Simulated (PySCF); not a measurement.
**Structure from NMR data**

An unknown has the formula C5H14N2Si. Its calculated NMR data are:

$^{1}$H NMR (500 MHz, computed): δ 4.93 (s, 3H), 3.34 (s, 3H), 2.28 (q, 2H), 1.99 (s, 3H), 1.15 (t, 3H).

$^{13}$C{$^{1}$H} NMR (computed): δ 141.7 (C), 52.2 (CH3), 29.5 (CH3), 27.9 (CH2), 16.0 (CH3).

Rapidly exchanging positions averaged, gas phase, a single conformation, relativity neglected. Geometry: GFN2-xTB; shieldings: GIAO PBE0/pcSseg-1; PySCF.

Chemical shifts δ = σref − σ; $^{1}$H and $^{13}$C against TMS, all at this level.

Question: Deduce the structure.

Answer: 
Rings plus π bonds: 1 (no ring in the answer). 5 carbon signals for 5 carbons: no two carbons are equivalent. Carbon types of the structure: 1 × C, 1 × CH2, 3 × CH3, leaving 3 H on heteroatoms. δC 141.7: C=N carbon. δC 52.2: methyl carbon bonded to N; deshielded by the electronegative neighbour. δC 29.5, 16.0: methyl carbon; aliphatic region, no heteroatom directly attached. δC 27.9: sp3 CH2; a saturated carbon with 2 carbon neighbours and no heteroatom attached. δH 4.93: hydrogen on a silicon bonded to N. δH 3.34: hydrogen on a methyl carbon bonded to N; its carbon carries N, an electronegative neighbour. δH 2.28: hydrogen on an sp3 CH2.

These data were computed for SMILES CC/C(C)=N\N(C)[SiH3].

The data come from this structure; uniqueness wasn't tested.

Shifts are as computed. Against solution values, carbons near 30 ppm lie about +3 ppm off and those near 130 ppm about +5 ppm. Of 1211 compounds with measured shifts, 218 miss one by over three times the rms of a fit or turn the order of signals round; such compounds aren't used in these exercises. Multiplicities follow the n + 1 count of equivalent neighbours, as no J values were calculated; m marks all less simple cases, F and P coupling included.

Timing: the PBE0/pcSseg-1 NMR shielding run behind this (22 atoms in its input) took 42 s of wall time on one thread of Arm Neoverse V1, with a peak memory of 1 GiB. The host was shared with other jobs.
